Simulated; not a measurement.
Values are calculated unless marked as measured or tabulated.
All-electron atom: No2+ in [Rn] 5f14. Level of theory: scalar-relativistic Kohn-Sham, exchange-only LDA, spin-unpolarised, spherical densities, finite nucleus; Fermi nuclear charge, rms radius 5.9 fm (estimated from 0.836 A^(1/3) + 0.57 fm) (a radial shooting solver on a logarithmic mesh with Libxc functionals).

X-ray form factor f0, the Fourier transform of the density (f0(0) = 100):

sin(theta)/lambda (1/angstrom)  f0 (electrons)
0.05                                    99.064
0.1                                     96.421
0.15                                    92.493
0.2                                     87.806
0.25                                    82.840
0.3                                     77.947
0.4                                     69.102
0.5                                     61.796
0.6                                     55.819
0.8                                     46.677
1                                       40.017
1.25                                    33.761
1.5                                     28.753
2                                       20.993

Run time: the run behind this took 0.17 s of wall time on one thread of Arm Neoverse V2. The host was shared with other jobs, which can slow a run.
